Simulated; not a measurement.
Intended: isobutene (C₄H₈), triplet, at a GFN2-xTB geometry (a higher spin typed on purpose: for a closed-shell molecule this is an excited state), CCSD/STO-3G.

Here is a job for the program.
Input:
```yaml
crystal:
  periodic: [false, false, false]
  atoms:
    - {symbol: C, position_ang: [-1.15624507, -0.87916860, -0.04051442]}
    - {symbol: C, position_ang: [-0.01256111, 0.08350426, 0.01189816]}
    - {symbol: C, position_ang: [1.36521109, -0.48911726, -0.09391931]}
    - {symbol: C, position_ang: [-0.22788925, 1.49221281, 0.14524560]}
    - {symbol: H, position_ang: [-1.01654276, -1.68594538, 0.68395579]}
    - {symbol: H, position_ang: [-1.22938198, -1.34750214, -1.02810732]}
    - {symbol: H, position_ang: [-2.09715668, -0.37703551, 0.16949563]}
    - {symbol: H, position_ang: [1.59582270, -1.11669389, 0.77353669]}
    - {symbol: H, position_ang: [2.11067560, 0.29966423, -0.15358709]}
    - {symbol: H, position_ang: [1.45354928, -1.12579148, -0.97865012]}
    - {symbol: H, position_ang: [-0.35123030, 2.13528041, -0.71439919]}
    - {symbol: H, position_ang: [-0.27682982, 1.97343663, 1.11149528]}
basis:
  gaussian:
    orbitals: STO-3G
magnetization: {spin_polarized: true, initial_magnetization: 4}
correlation: {method: ccsd}
```

What the program printed (banner, timings and long lists left out):

```
Functional definition: HF
384 factors; integrals over basis functions are off by at most 5.1e-5 eV
mean field evaluation 1: about -4174.8495 eV, gradient 1.3e1 eV
mean field evaluation 2: about -4175.1759 eV, gradient 1.3e1 eV
mean field evaluation 4: about -4177.7840 eV, gradient 3.2e0 eV
mean field evaluation 8: about -4178.2995 eV, gradient 1.7e-1 eV
mean field evaluation 16: about -4176.8895 eV, gradient 5.9e0 eV
mean field evaluation 32: about -4176.9300 eV, gradient 3.1e0 eV
mean field evaluation 64: about -4177.9071 eV, gradient 2.1e0 eV
mean field evaluation 96: about -4176.9285 eV, gradient 9.1e-2 eV
mean field evaluation 128: about -4175.6403 eV, gradient 4.1e-3 eV
mean field evaluation 160: about -4177.8207 eV, gradient 8.6e-1 eV
mean field evaluation 192: about -4176.1236 eV, gradient 2.3e0 eV
mean field evaluation 224: about -4177.7169 eV, gradient 2.6e0 eV
mean field evaluation 256: about -4176.8714 eV, gradient 1.1e-3 eV
mean field evaluation 288: about -4178.5578 eV, gradient 2.3e0 eV
mean field evaluation 320: about -4177.8772 eV, gradient 2.9e-3 eV
mean field evaluation 352: about -4177.8175 eV, gradient 1.9e-4 eV
mean field -4178.66656954 eV, -153.5631640285 hartree, gradient 6.4e-6 eV, S^2 6.016023; 11 other end points of the search recorded, 0 dependent functions left out
determinant -4178.66656954 eV, -153.5631640285 hartree, with singles and doubles -4184.91127689 eV, -153.7926527911 hartree
determinant -4178.66627023 eV, -153.5631530293 hartree, with singles and doubles -4184.91142353 eV, -153.7926581799 hartree
determinant -4178.28967840 eV, -153.5493135347 hartree, with singles and doubles -4184.70773432 eV, -153.7851727393 hartree
determinant -4177.87715616 eV, -153.5341536218 hartree, with singles and doubles -4184.78272175 eV, -153.7879284767 hartree
determinant -4177.81754602 eV, -153.5319629898 hartree, with singles and doubles -4184.70872699 eV, -153.7852092195 hartree
determinant -4176.87141243 eV, -153.4971932217 hartree, with singles and doubles -4184.63683522 eV, -153.7825672456 hartree
determinant -4176.86821635 eV, -153.4970757679 hartree, with singles and doubles -4184.63479810 eV, -153.7824923827 hartree
determinant -4176.27334856 eV, -153.4752147797 hartree, with singles and doubles -4183.61877271 eV, -153.7451541385 hartree
determinant -4176.27249697 eV, -153.4751834845 hartree, with singles and doubles -4183.62298074 eV, -153.7453087808 hartree
determinant -4175.64414347 eV, -153.4520919194 hartree, with singles and doubles -4183.11628119 eV, -153.7266879156 hartree
determinant -4175.64024826 eV, -153.4519487728 hartree, with singles and doubles -4183.26330084 eV, -153.7320907882 hartree
determinant -4178.66656954 eV, -153.5631640285 hartree, with singles and doubles -4185.37050342 eV, -153.8095290547 hartree
determinant -4178.66627023 eV, -153.5631530293 hartree, with singles and doubles -4185.36741608 eV, -153.8094155968 hartree
determinant -4178.28967840 eV, -153.5493135347 hartree, with singles and doubles -4184.75120412 eV, -153.7867702252 hartree
determinant -4177.87715616 eV, -153.5341536218 hartree, with singles and doubles -4185.01219835 eV, -153.7963615861 hartree
determinant -4177.81754602 eV, -153.5319629898 hartree, with singles and doubles -4184.71781686 eV, -153.7855432661 hartree
determinant -4176.87141243 eV, -153.4971932217 hartree, with singles and doubles -4185.33414878 eV, -153.8081930462 hartree
determinant -4176.86821635 eV, -153.4970757679 hartree, with singles and doubles -4185.33552630 eV, -153.8082436694 hartree
determinant -4176.27334856 eV, -153.4752147797 hartree, with singles and doubles -4183.64473085 eV, -153.7461080825 hartree
determinant -4176.27249697 eV, -153.4751834845 hartree, with singles and doubles -4183.64403600 eV, -153.7460825472 hartree
determinant -4175.64414347 eV, -153.4520919194 hartree, with no singles and doubles
determinant -4175.64024826 eV, -153.4519487728 hartree, with no singles and doubles
mean field evaluation 384: about -4178.2895 eV, gradient 1.3e-1 eV
4 core orbitals not correlated
reference -4178.28967840 eV, -153.5493135347 hartree; 14, 10 occupied and 10, 14 virtual orbitals, 384 factors
second order -4.55794219 eV of doubles, -0.00000000 eV of singles
cycle   1  -6.46152652 eV  change   -8.0e-7 eV  update   6.4e-6
Total energy: -4184.75120492 eV, -153.7867702546 hartree
```

Q: Find the mistake and give the fix.

A: 4 unpaired electrons were typed, another state of the same parity. The run ends without an error, but with the wrong result: -153.78677 Eh against -154.41966 Eh for the correct input (397.1 kcal/mol). Signs: <S^2> about 6 in place of 2.01 (6.016 is printed for the lowest quintet determinant; the final CCSD energy is built on a higher one, at -153.54931 Eh, with 6.008). Mend: 2.
```diff
     orbitals: STO-3G
-magnetization: {spin_polarized: true, initial_magnetization: 4}
+magnetization: {spin_polarized: true, initial_magnetization: 2}
 correlation: {method: ccsd}
```
